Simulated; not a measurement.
Species: Nd2+. Configuration: [Xe] 4f4 (the NIST ground configuration). Method: Dirac Kohn-Sham, PBEsol, spin-unpolarised, spherical densities, point nucleus; open shells are shared between the two j in proportion to 2j + 1; computed with a radial shooting solver on a logarithmic mesh with Libxc functionals.

Spin-orbit splittings of the eigenvalues, e(l+1/2) - e(l-1/2), with zeta = 2 splitting/(2l+1) and mean radii in bohr:

shell,occ.,splitting (eV),zeta (eV),<r> j=l-1/2,<r> j=l+1/2
2p,6,519.7,346.5,0.08423,0.09065
3p,6,103.7,69.16,0.2557,0.2682
3d,10,22.43,8.973,0.2395,0.2434
4p,6,22.54,15.03,0.6239,0.6523
4d,10,3.980,1.592,0.7017,0.7119
4f,4,0.4094,0.1170,1.075,1.091
5p,6,3.076,2.051,1.654,1.740

Timing: the run behind this took 0.16 s of wall time on one thread (processor not recorded).
